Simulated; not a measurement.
Two isomers of C3H6AlNO: A = `C=C1[NH][AlH][CH2]O1`, B = `C=[N][Al]1[CH2]C[O]1`.

Isolated molecules relaxed with PBE0-D4/def2-TZVP; ΔE leaves out vibrations. CCSD(T)/CBS adds triple-zeta CCSD(T) − MP2 to the extrapolated MP2 energy (def2 sets, frozen cores). DFT in def2-TZVPP. B3LYP here is the variant with VWN-RPA as its local correlation; programs differ in this. One conformer a species, not always the lowest.

Q: Which is lower in electronic energy at CCSD(T)/CBS, and by how much? (Estimate.)

A: Computed: B, by 21.5 kcal/mol.

Q: Give E(B) − E(A) in kcal/mol with CCSD/def2-TZVPP, CCSD(T)/def2-TZVPP, ωB97M-V, CCSD(T)/def2-SVP, B3LYP-D4, B3LYP, MP2/def2-TZVPP. (Estimate.)

A: The calculation gave: CCSD/def2-TZVPP -22.3, CCSD(T)/def2-TZVPP -21.9, ωB97M-V -19.7, CCSD(T)/def2-SVP -19.6, B3LYP-D4 -19.1, B3LYP -20.6, MP2/def2-TZVPP -22.7. None reverses the order clearly.

Q: Does the order hold for the free energy at 298.15 K (harmonic terms from PBE0-D4)? (An estimate is asked.)

A: the program gave: Yes: G(B) − G(A) = -21.7 kcal/mol, for one conformer each.

Largest T1 diagnostic: 0.014.

The D4 term adds +1.6 kcal/mol with B3LYP and +0.8 kcal/mol with PBE0; it sums over pairs of atoms, weighted by their polarisabilities, and B3LYP, whose exchange is more repulsive, gets the larger term. From BLYP to BHLYP (50 % exact exchange), in def2-TZVPP and without D4, E(B) − E(A) moves by +1.0 kcal/mol.

Wall-clock times of runs on species here (12 atoms): PBE0-D4/def2-TZVPP single point (2 runs), 3.8 to 4.2 s each; CCSD(T)/def2-SVP single point (2 runs), 9 to 9.5 s each; PBE0-D4/def2-TZVP relaxation (2 runs), 46 to 51 s each; CCSD(T)/def2-TZVPP single point (2 runs), 4.7 to 4.9 min each. They ran on 4 threads of Arm Neoverse V1 or Arm Neoverse V2. The hosts were shared, so the times are rough. The program was a development build.
